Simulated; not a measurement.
Correlation energies of C6H10F2Ge (`C=C[CH2][Ge]([F])([F])[CH2]C=C`) by basis set

Z-matrix (Å, degrees):
```
C
C 1 1.490
Ge 1 1.947 2 111.4
H 1 1.092 2 112.1 3 120.0
H 1 1.092 2 111.9 3 -118.0
C 2 1.327 1 125.1 3 96.8
H 2 1.088 1 116.1 3 -81.8
F 3 1.737 1 107.6 2 -81.9
F 3 1.737 1 108.0 2 166.9
C 3 1.947 1 120.8 2 42.6
H 6 1.085 2 121.6 1 1.2
H 6 1.083 2 121.3 1 -178.8
C 10 1.490 3 111.4 1 42.5
H 10 1.092 3 105.7 1 164.2
H 10 1.092 3 107.1 1 -80.4
C 13 1.327 10 125.1 3 97.1
H 13 1.088 10 116.1 3 -81.5
H 16 1.085 13 121.6 10 1.3
H 16 1.083 13 121.3 10 -178.9
```

Total charge 0; spin multiplicity 1. Correlated methods include outer-core shells of Ge, which these sets cover unevenly. Scalar relativity is left out up to krypton. The structure was optimised at the PBE0-D4/def2-TZVP level. It is one conformer, not always the lowest. Frozen core, restricted reference, the Gaussian-basis code of the program.

| basis | HF (Eh) | MP2 corr. | CCSD corr. | (T) | CCSD(T) total |
| --- | --- | --- | --- | --- | --- |
| def2-SVP | -2506.73075 | -1.40856 | -1.47277 | -0.04409 | -2508.24761 |
| def2-TZVPP | -2507.51319 | -1.73977 | -1.78797 | -0.07160 | -2509.37276 |
| def2-QZVPP | -2507.57485 | -2.11425 | – | – | – |

Wall-clock times of runs on this molecule (19 atoms): PBE0-D4/def2-TZVPP single point, 2.6 s; CCSD(T)/def2-SVP single point, 3.2 s; MP2/def2-QZVPP single point, 8 s; CCSD(T)/def2-TZVPP single point, 35 s. They ran on one NVIDIA H100 GPU, with 4 threads of AMD EPYC 7R13. The hosts and some GPUs were shared, so the times are rough. The program was a development build.
